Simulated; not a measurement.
A barrier at the coupled-cluster level

Start structure (C2H13NOSi2, closed shell), relaxed at PBE0-D4/def2-TZVP:

| atom | x (Å) | y (Å) | z (Å) |
| --- | --- | --- | --- |
| Si1 | -0.3316 | 1.8808 | -0.2895 |
| N2 | 0.7273 | 0.5116 | -0.0936 |
| C3 | 1.1394 | -0.1867 | -1.3013 |
| C4 | 1.8072 | 0.6292 | 0.8735 |
| H5 | -1.4822 | 1.4304 | -1.1117 |
| H6 | -0.7654 | 2.3038 | 1.0642 |
| H7 | 0.3221 | 3.0369 | -0.9714 |
| H8 | -0.2907 | -0.7820 | 0.6844 |
| O9 | -0.7490 | -1.5588 | 1.0761 |
| Si10 | -2.2390 | -1.9214 | 0.5101 |
| H11 | 1.4866 | -1.1935 | -1.0488 |
| H12 | 0.2948 | -0.2880 | -1.9862 |
| H13 | 1.9523 | 0.3317 | -1.8284 |
| H14 | 2.6647 | 1.1908 | 0.4774 |
| H15 | 1.4526 | 1.1316 | 1.7755 |
| H16 | 2.1582 | -0.3666 | 1.1617 |
| H17 | -2.2352 | -2.1549 | -0.9648 |
| H18 | -3.2264 | -0.8354 | 0.7782 |
| H19 | -2.6857 | -3.1596 | 1.1945 |

The step: C₂H₉NSi (CN(C)[SiH3]) + SiH₄O ([OH][SiH3]) → Si₂H₆O ([SiH3][O][SiH3]) + C₂H₇N (CNC); bonds formed: Si1–O9, N2–H8; bonds broken: Si1–N2, H8–O9. Computed with an electronic-structure code (basis: def2-TZVPP and def2-QZVPP); correlated methods freeze the cores. Extrapolation: Hartree–Fock as exp(−7.88 √X), correlation as X^−2.97. Energies below are by CCSD(T) at an estimated basis limit (MP2 extrapolated from triple and quadruple zeta, plus CCSD(T) − MP2 in triple zeta).

(1) What are the electronic barrier and the energy of the step, from the start structure to the end structure? (An estimate is asked for; the value comes from the calculation.)

T1 diagnostic: at most 0.012.

## Answers

(1) Computed: Barrier 16.89 kcal/mol; step energy -12.06 kcal/mol (downhill); reverse barrier, their difference, 28.95 kcal/mol. Barrier and step energy count from the start structure, the reverse barrier from the end structure.

The saddle point: One imaginary mode of 550i cm⁻¹.
```csv
pair,start (Å),saddle (Å),end (Å)
Si1–O9,3.72,2.32,1.67
N2–H8,1.82,1.17,1.01
Si1–N2,1.74,1.84,2.33
H8–O9,0.98,1.31,2.59
```

Zero-point energy (harmonic, PBE0-D4): ZPE is 92.70 kcal/mol at the start and 91.30 kcal/mol at the saddle, so the barrier goes from 16.89 to 15.50 kcal/mol.

The step is the kind of ligand exchange by which a precursor binds to a hydroxyl group, or is hydrolysed, in atomic layer deposition of oxides.

Labels in which every atom is bracketed show which atoms are joined, not bond orders.

For scale, one of the runs: CCSD(T)/def2-TZVPP, 390 basis functions, launched by `dft run in.yaml --threads 4 --pin off --events-out ev --progress --plain --max-ram 41984MiB --backend cuda --devices 0, --max-vram 37GiB`. Hardware: 4 CPU threads of an AMD EPYC 7R13 and a share of one NVIDIA H100, shared host. Wall time 2 min; peak host memory 1.7 GiB.
